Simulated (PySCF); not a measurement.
C3H7BeBr. Atoms are numbered in the order given.

```xyz
12

Be    -0.2089    -0.2000     0.0000
Br     1.7454     0.0270     0.0000
C     -1.8822    -0.4002     0.0000
C     -2.5454     0.1578     1.2657
C     -2.5454     0.1578    -1.2657
H     -2.0400    -1.4993     0.0000
H     -3.6327    -0.0395     1.2704
H     -2.4219     1.2513     1.3421
H     -2.1320    -0.2814     2.1879
H     -2.1320    -0.2814    -2.1879
H     -3.6327    -0.0395    -1.2704
H     -2.4219     1.2513    -1.3421
```
Charge 0, spin multiplicity 1.

Geometry optimised at PBE0-D3(BJ)/def2-SVP. The values are those of a single conformer.

Calculation: PBE0/def2-TZVP (PySCF).

ESP charges are fitted to the potential on shells at 1.4 to 2.0 van der Waals radii. Atomic charges (e):

```csv
atom,IAO,ESP fit,Löwdin,meta-Löwdin,Mulliken
Be1,1.40,0.17,-0.18,1.23,0.23
Br2,-0.74,-0.20,0.30,-0.65,-0.19
C3,-0.74,0.57,-0.41,-0.63,0.01
C4,-0.42,-0.52,-0.31,-0.34,-0.42
C5,-0.42,-0.52,-0.31,-0.34,-0.42
H6,0.13,-0.11,0.17,0.10,0.06
H7,0.13,0.10,0.12,0.10,0.12
H8,0.13,0.10,0.13,0.10,0.12
H9,0.14,0.10,0.13,0.11,0.13
H10,0.14,0.10,0.13,0.11,0.13
H11,0.13,0.10,0.12,0.10,0.12
H12,0.13,0.10,0.13,0.10,0.12
```
